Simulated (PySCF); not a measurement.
Work out the structure from these simulated measurements.

Formula: C2H12Ge2Si.

- 1H NMR: chemical shifts (computed TMS as zero) by class: 3.91 (2 H), 3.72 (3 H), 3.64 (3 H), -0.45 (2 H), -0.47 (2 H) ppm [GIAO HF/pcSseg-1]
- 13C NMR: chemical shifts (computed TMS as zero) by class: -16.9 (1 C), -18.2 (1 C) ppm [GIAO HF/pcSseg-1]
- Polarisability: 114.0 au [wB97X-D/def2-SVPD]
- Rotational structure: rotational constants A, B, C: 1.849, 0.791, 0.609 GHz [PBE0-D3(BJ)/def2-SVP]
- XPS: Si2p3/2 106.5, C1s 289.9, C1s 289.9, Si1s 1846.3 eV [ΔSCF SCAN, pcX-2 on the ionised atom, pcseg-1 elsewhere, spin-free X2C, 2p3/2 from a spin–orbit splitting computed afterwards within the 2p shell]
- Valence photoelectron: vertical ionisation energy: 10.31 eV [ΔSCF wB97X-D/def2-SVPD]

The electronic properties come from PySCF, for the isolated species, density fitting. Levels stand in brackets. The structure is a single PBE0-D3(BJ)/def2-SVP conformer in the gas phase; no vibrational or solvent corrections. The calculation (core ionisation apart) is non-relativistic and has no spin–orbit coupling, an omission that weighs most on germanium. NMR classes are plain means over equivalent atoms (diastereotopic ones count apart unless rotation or inversion swaps them), as if these changed places fast.

Question: Give a SMILES that accounts for the data.

Answer: Numbering: `[SiH3:1][CH2:2][GeH2:3][CH2:4][GeH3:5]`. 2 carbons fall into 2 classes; from least to most shielded: sp3 carbon bound to silicon [C2] (-16.9 ppm), sp3 carbon bound to germanium [C4] (-18.2 ppm). Hydrogen classes from least to most shielded: 2 H on a germanium bonded to 2 C and 2 H, Ge3 (3.91 ppm), 3 H on an SiH3 silicon, Si1 (3.72 ppm), 3 H on a germanium bonded to C and 3 H, Ge5 (3.64 ppm), 2 H on an sp3 carbon bound to germanium, C4 (-0.45 ppm), 2 H on an sp3 carbon bound to silicon, C2 (-0.47 ppm). The core levels belong to: Si2p3/2 106.5 eV, SiH3 silicon [Si1]; C1s 289.9 eV, sp3 carbon bound to silicon [C2]; C1s 289.9 eV, sp3 carbon bound to germanium [C4]; Si1s 1846.3 eV, SiH3 silicon [Si1]. No core level of Ge was computed. The first electron is taken from the HOMO, whose largest Löwdin shares are 0.33 on the sp3 carbon bound to germanium, 0.19 on the germanium bonded to 2 C and 2 H, 0.17 on the germanium bonded to C and 3 H and 0.10 on a Ge–H hydrogen. The optimised geometry has point group C1 and is an asymmetric top. Structure: `[SiH3][CH2][GeH2][CH2][GeH3]`. Computed isomers that give other values at the same levels: `C[CH2][GeH2][GeH2][SiH3]` (core binding energies: Si2p3/2 106.4, C1s 290.2, C1s 290.7, Si1s 1846.1 eV); `CC[SiH2][GeH2][GeH3]` (core binding energies: Si2p3/2 106.2, C1s 290.2, C1s 290.7, Si1s 1845.9 eV); `[CH3][Ge@@H]([GeH3])[CH2][SiH3]` (smallest rotational constant: 0.738 GHz; this holds for the one conformer computed). The assignments are read from this structure; whether some other isomer fits the data as well wasn't checked. NMR values of atoms bound to Ge lack the spin–orbit term that these neighbours bring.

Conformer computed: `[SiH3:1][CH2:2][GeH2:3][CH2:4][GeH3:5]`: Si1–C2–Ge3–C4 58°, C2–Ge3–C4–Ge5 56°.

Cost: 7 timed runs behind this (inputs of 17 atoms) took 20 s to 6.2 min of wall time each (median 59 s), on one thread of Intel Xeon 6975P-C (where recorded). Among them: HF/pcSseg-1 NMR shielding, 20 s; PBE0-D3(BJ)/def2-SVP geometry optimisation (2 runs), 64 to 73 s each; TDDFT wB97X-D/def2-SVPD, 6.2 min. The times give a sense of scale, and aren't a controlled comparison. Some hosts were shared, so the times are rough.
